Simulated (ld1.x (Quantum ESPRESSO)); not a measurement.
**Cutoff test, hydrogen, ultrasoft**

```
Element                 : H
Generator               : ld1.x (Quantum ESPRESSO) 7.5
Type                    : ultrasoft
Functional              : PBE
Relativity              : scalar-relativistic
Frozen core             : none
Valence charge          : 1
Reference configuration : 1s1
Partial waves           : 1s (bound): rcut 1.00, rcutus 1.25 bohr; 1s channel at 0.9 Ry: rcut 1.00, rcutus 1.25 bohr; 2p channel at 0.2 Ry: rcut 0.80, rcutus 1.10 bohr; 2p channel at 1.55 Ry: rcut 0.80, rcutus 1.10 bohr
Local potential         : all-electron potential smoothed inside 0.95 bohr (lloc = -2)
Core correction         : none
Augmentation charge     : built from norm-conserving waves at rcut, not smoothed further
```

The pseudo-atom Hamiltonian at the reference potential is diagonalised in spherical Bessel functions j_l(qr) that vanish at 20 bohr, with q² up to the cutoff. All-electron valence levels (Ry): 1s -0.4772.

Problem. How do the lowest levels (Ry) of each channel move with the cutoff, and are there ghosts?

Solution.

```json
{"cutoff (Ry)": "8", "s #1": "-0.4443", "s #2": "0.0116", "p #1": "0.0294", "d #1": "0.0773", "f #1": "0.1194", "Σ f·Δε (mRy)": "32.9"}
{"cutoff (Ry)": "10", "s #1": "-0.4566", "s #2": "0.0110", "p #1": "0.0294", "d #1": "0.0773", "f #1": "0.1194", "Σ f·Δε (mRy)": "20.6"}
{"cutoff (Ry)": "12", "s #1": "-0.4649", "s #2": "0.0105", "p #1": "0.0294", "d #1": "0.0773", "f #1": "0.1194", "Σ f·Δε (mRy)": "12.3"}
{"cutoff (Ry)": "15", "s #1": "-0.4702", "s #2": "0.0103", "p #1": "0.0294", "d #1": "0.0773", "f #1": "0.1194", "Σ f·Δε (mRy)": "7.0"}
{"cutoff (Ry)": "18", "s #1": "-0.4745", "s #2": "0.0100", "p #1": "0.0294", "d #1": "0.0773", "f #1": "0.1194", "Σ f·Δε (mRy)": "2.7"}
{"cutoff (Ry)": "21", "s #1": "-0.4759", "s #2": "0.0100", "p #1": "0.0294", "d #1": "0.0773", "f #1": "0.1194", "Σ f·Δε (mRy)": "1.3"}
{"cutoff (Ry)": "25", "s #1": "-0.4766", "s #2": "0.0099", "p #1": "0.0294", "d #1": "0.0773", "f #1": "0.1194", "Σ f·Δε (mRy)": "0.6"}
{"cutoff (Ry)": "30", "s #1": "-0.4770", "s #2": "0.0099", "p #1": "0.0294", "d #1": "0.0773", "f #1": "0.1194", "Σ f·Δε (mRy)": "0.1"}
{"cutoff (Ry)": "35", "s #1": "-0.4772", "s #2": "0.0099", "p #1": "0.0294", "d #1": "0.0773", "f #1": "0.1194", "Σ f·Δε (mRy)": "0.0"}
{"cutoff (Ry)": "400", "s #1": "-0.4772", "s #2": "0.0099", "p #1": "0.0294", "d #1": "0.0773", "f #1": "0.1194", "Σ f·Δε (mRy)": "0.0"}
```

Result: no extra level below or beside the all-electron valence levels (s, p, d, f tested); 10 mRy is reached at 15 Ry and 1 mRy at 25 Ry.

Time and hardware: the calculation behind this needed 1.4 s of wall time on one thread (processor not recorded).
